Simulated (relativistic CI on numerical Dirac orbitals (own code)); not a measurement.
## Energy levels of Ra7+

Computed by Dirac-Coulomb-Breit CI, orbitals from a KLI potential per configuration, a model potential for QED, unscaled Slater integrals (own radial code, finite nucleus).

Configurations in the expansion (outside the closed core [Xe] 4f14): 5d¹⁰6s²6p, 5d¹⁰6s6p², 5d¹⁰6s²6d, 5d¹⁰6s²5f, 5d¹⁰6p³, 5d¹⁰6s6p6d, 5d¹⁰6s²6f, 5d¹⁰6s²7s, 5d¹⁰6s²6g, 5d¹⁰6s6p5f, 5d¹⁰6s²7p, 5d¹⁰6s6p6f, 5d¹⁰6s5f², 5d¹⁰6p²5f, 5d⁹6s²6p5f, 5d¹⁰6p²6d, 5d¹⁰6s²7d, 5d¹⁰6s6p6g, 5d¹⁰6s6p7s, 5d¹⁰6s²5g, 5d¹⁰6s²8s, 5d¹⁰6s6d², 5d¹⁰6p²7s, 5d¹⁰6s²8p, 5d¹⁰6s6d7s, 5d⁹6s²6p², 5d¹⁰6s6p7p, 5d¹⁰6s7s², 5d¹⁰6s²8d, 5d¹⁰6p5f², 5d¹⁰5f²6d, 5d¹⁰5f³, 5d¹⁰5f²6f, 5d¹⁰5f²7s, 5d¹⁰6p6d², 5d¹⁰6d³, 5d¹⁰5f6d², 5d¹⁰6d²6f, 5d¹⁰6d²7s, 5d¹⁰6s5f6d, 5d¹⁰6s5f7s, 5d¹⁰5f6d7s, 5d¹⁰6p6f², 5d¹⁰6d6f², 5d¹⁰5f6f², 5d¹⁰6f³, 5d¹⁰6f²7s. Double excitations out of closed p, d and f shells are left out; levels of such configurations are missing from the list, as are those of other unlisted configurations, and high levels can miss mixing partners. These lack a partner that the ground configuration has and come out too high: 5d⁹6s²6p5f, 5d⁹6s²6p², 5d¹⁰6s²6g, 5d¹⁰6s²7p, 5d¹⁰6s²7d.

The lowest level is 5d¹⁰6s²6p ²P°1/2, with 99 % of that term; Hund's rules for 5d¹⁰6s²6p give ²P° with J = 1/2, in agreement.

```csv
No.,Configuration,Term,J,E (cm⁻¹),%,Landé g,jj configuration (%)
1,5d¹⁰6s²6p,²P°,1/2,0,99,0.665,6p1/2 (99)
2,5d¹⁰6s²6p,²P°,3/2,63491,98,1.334,6p3/2 (98)
3,6s6p²(3P),⁴P,1/2,121771,74,2.407,6s 6p1/2^2 (89)
4,6s6p²(3P),⁴P,3/2,166924,94,1.687,6s 6p1/2 6p3/2 (98)
5,6s6p²(3P),⁴P,5/2,180070,53,1.412,6s 6p1/2 6p3/2 (92)
6,6s6p²(1D),²D,3/2,197783,71,0.923,6s 6p1/2 6p3/2 (86)
7,5d¹⁰6s²5f,²F°,5/2,199155,98,0.856,5f5/2 (98)
8,5d¹⁰6s²5f,²F°,7/2,201620,98,1.143,5f7/2 (98)
9,6s6p²(3P),²P,1/2,207181,72,1.124,6s 6p1/2 6p3/2 (85)
10,6s6p²(3P),⁴P,5/2,236612,42,1.370,6s 6p3/2^2 (77)
11,5d¹⁰6s²6d,²D,3/2,249635,82,0.863,6d3/2 (82)
12,5d¹⁰6s²6d,²D,5/2,264907,73,1.218,6d5/2 (73)
13,6s6p²(1S),²S,1/2,273495,69,1.810,6s 6p3/2^2 (92)
14,6s6p²(3P),²P,3/2,275681,65,1.191,6s 6p3/2^2 (85)
15,5d¹⁰6s6p5f,⁴G,5/2,304281,71,0.693,6s 6p1/2 5f5/2 (97)
16,5d¹⁰6s²7s,²S,1/2,307671,96,1.997,7s (96)
17,5d¹⁰6s6p5f,⁴G,7/2,309056,41,1.145,6s 6p1/2 5f7/2 (76)
18,5d¹⁰6s6p5f,²F,7/2,316106,36,1.170,6s 6p1/2 5f5/2 (57)
19,5d¹⁰6s6p5f,⁴F,5/2,318867,42,1.087,6s 6p1/2 5f7/2 (48)
20,5d¹⁰6s6p5f,⁴G,9/2,319430,44,1.224,6s 6p1/2 5f7/2 (89)
21,5d¹⁰6s6p5f,⁴F,3/2,320012,73,0.553,6s 6p1/2 5f5/2 (83)
22,5d¹⁰6s6p5f,²F,5/2,331185,48,0.965,6s 6p1/2 5f5/2 (50)
23,5d¹⁰6s6p5f,²G,7/2,331651,59,1.021,6s 6p1/2 5f7/2 (78)
24,5d¹⁰6p³,²P°,3/2,335463,30,1.222,6p3/2 (75)
25,5d¹⁰6s6p6d,⁴F°,3/2,355756,80,0.548,6s 6p1/2 6d3/2 (89)
26,5d¹⁰6s6p6d,⁴F°,5/2,362484,53,1.076,6s 6p1/2 6d3/2 (81)
27,5d¹⁰6s²7p,²P°,1/2,366561,96,0.663,7p1/2 (96)
28,5d¹⁰6s6p5f,⁴F,9/2,368268,52,1.256,6s 6p3/2 5f7/2 (65)
29,5d¹⁰6s6p5f,⁴F,7/2,368681,52,1.193,6s 6p3/2 5f5/2 (83)
30,5d¹⁰6s6p5f,⁴G,11/2,370871,100,1.273,6s 6p3/2 5f7/2 (100)
31,5d¹⁰6s6p6d,⁴F°,5/2,371030,21,1.219,6s 6p1/2 6d5/2 (81)
32,5d¹⁰6s6p5f,⁴D,5/2,371581,46,1.161,6s 6p3/2 5f5/2 (91)
33,5d¹⁰6s6p5f,⁴D,3/2,374916,81,1.060,6s 6p3/2 5f5/2 (94)
34,5d¹⁰6s6p5f,⁴D,1/2,376954,99,-0.003,6s 6p3/2 5f5/2 (99)
35,5d¹⁰6s6p5f,²F,7/2,377330,48,1.148,6s 6p3/2 5f7/2 (84)
36,5d¹⁰6p³,⁴S°,3/2,379221,47,1.410,6p1/2 6p3/2^2 (53)
37,5d¹⁰6s6p6d,⁴F°,7/2,380484,65,1.265,6s 6p1/2 6d5/2 (84)
38,5d¹⁰6s6p6d,⁴D°,3/2,380646,50,1.332,6s 6p1/2 6d3/2 (59)
39,5d¹⁰6s6p6d,⁴D°,1/2,381984,72,0.339,6s 6p1/2 6d3/2 (86)
40,5d¹⁰6s6p5f,²F,5/2,382904,38,1.072,6s 6p3/2 5f7/2 (83)
41,5d¹⁰6s6p6d,⁴P°,5/2,385437,39,1.329,6s 6p1/2 6d5/2 (78)
42,5d¹⁰6s6p5f,²G,9/2,388809,89,1.125,6s 6p3/2 5f5/2 (63)
43,5d¹⁰6s²7p,²P°,3/2,389594,94,1.333,7p3/2 (94)
44,5d¹⁰6s6p5f,²D,3/2,395622,86,0.799,6s 6p3/2 5f7/2 (90)
45,5d¹⁰6s6p6d,²F°,5/2,403035,54,1.005,6p1/2 6p3/2^2 (41)
```

Energies count from the lowest computed level; ° marks odd parity. Percentages are summed over parent terms; the parents shown are those of the largest component, closed shells are left out there. Filled j subshells are mostly left out of the jj labels.

The mean weight of the leading LS term, summed over parents, in these 45 levels is 66 %, and that of the leading jj configuration (from the same eigenvectors) 82 %, so jj coupling describes them better and the LS labels are nominal.

At this charge configurations can still be misplaced by up to about 7 % of their energy. Levels and lines within the n = 5 or 6 shells can be off by up to 10 % or somewhat more, and those that change n by about 2 %, since core polarisation is missing. Levels that differ in their count of f electrons can be misplaced by several ten thousand cm⁻¹, since the correlation energy of f electrons is missing or only estimated; rates across such gaps can be off by orders of magnitude.

LS names give the leading component of a level, which can be under half, so a name can repeat, a term be missing and a line seem to break the LS rules.

The run behind this needed 3.6 s of wall time on one thread of AMD EPYC 9R45 (Zen 5). The host was shared, so the time is rough.
